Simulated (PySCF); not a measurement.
C₄H₆Ge. Atoms are numbered in the order given.

```xyz
11

C     -1.0503     2.6999     0.0000
C     -0.2615     1.7754     0.0000
C      0.5961     0.6402     0.0000
C      1.9377     0.7408     0.0000
Ge    -0.2841    -1.1108     0.0000
H     -1.7351     3.5274     0.0000
H      2.4371     1.7150     0.0000
H      2.5739    -0.1486     0.0000
H     -1.1652    -1.2465     1.2531
H     -1.1652    -1.2465    -1.2531
H      0.8125    -2.1909     0.0000
```
Charge 0, spin multiplicity 1.

Coordinates come from a PBE0-D3(BJ)/def2-SVP optimisation. This is a generated structure with no PubChem entry under its InChIKey; it may be hypothetical.

Computed with CAM-B3LYP/def2-TZVP (PySCF).

Atomic charges (e):

```json
[
 {"atom": "C1", "IAO": "-0.24", "meta-Löwdin": "-0.22"},
 {"atom": "C2", "IAO": "-0.02", "meta-Löwdin": "-0.03"},
 {"atom": "C3", "IAO": "-0.23", "meta-Löwdin": "-0.17"},
 {"atom": "C4", "IAO": "-0.27", "meta-Löwdin": "-0.21"},
 {"atom": "Ge5", "IAO": "0.53", "meta-Löwdin": "0.40"},
 {"atom": "H6", "IAO": "0.20", "meta-Löwdin": "0.17"},
 {"atom": "H7", "IAO": "0.16", "meta-Löwdin": "0.13"},
 {"atom": "H8", "IAO": "0.15", "meta-Löwdin": "0.12"},
 {"atom": "H9", "IAO": "-0.09", "meta-Löwdin": "-0.06"},
 {"atom": "H10", "IAO": "-0.09", "meta-Löwdin": "-0.06"},
 {"atom": "H11", "IAO": "-0.10", "meta-Löwdin": "-0.07"}
]
```
